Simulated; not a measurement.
C2H8FNSi, SMILES `C[SiH2]NCF` from Hartree–Fock to CCSD(T)

```xyz
13

C     1.617    0.624    0.447
Si    0.707   -0.920   -0.063
N    -1.003   -0.673    0.138
C    -1.680    0.493   -0.247
F    -1.845    0.599   -1.638
H     1.405    1.456   -0.228
H     1.356    0.924    1.464
H     2.694    0.441    0.411
H     1.098   -1.276   -1.457
H     1.049   -2.079    0.805
H    -1.589   -1.495    0.136
H    -2.687    0.525    0.176
H    -1.120    1.381    0.056
```

Total charge 0; spin multiplicity 1. Geometry: relaxed with PBE0-D4/def2-TZVP. It is one conformer, not always the lowest. Frozen core, restricted reference, the Gaussian-basis code of the program. CBS rows extrapolate triple and quadruple zeta; past MP2 they add the triple-zeta difference.

| basis | HF (Eh) | MP2 corr. | CCSD corr. | (T) | CCSD(T) total |
| --- | --- | --- | --- | --- | --- |
| def2-TZVPP | ? | ? | ? | -0.03479 | ? |
| def2-QZVPP | ? | -1.00825 | – | – | – |
| CBS(def2) | -523.37993 | -1.06092 | -1.10751 | as TZ | -524.52223 |

Task: Fill in the withheld values. (Estimate.)

Result: the program gave: def2-TZVPP HF (Eh): -523.35700; def2-TZVPP MP2 corr.: -0.93714; def2-TZVPP CCSD corr.: -0.98373; def2-TZVPP CCSD(T) total: -524.37552; def2-QZVPP HF (Eh): -523.37715.

Wall times of runs on this molecule (13 atoms): PBE0-D4/def2-TZVPP single point, 3.6 s; MP2/def2-QZVPP single point, 41 s; PBE0-D4/def2-TZVP relaxation, 48 s; CCSD(T)/def2-TZVPP single point, 4.9 min. They ran on 4 threads of Arm Neoverse V1. The hosts were shared with other jobs. The program was a development build.
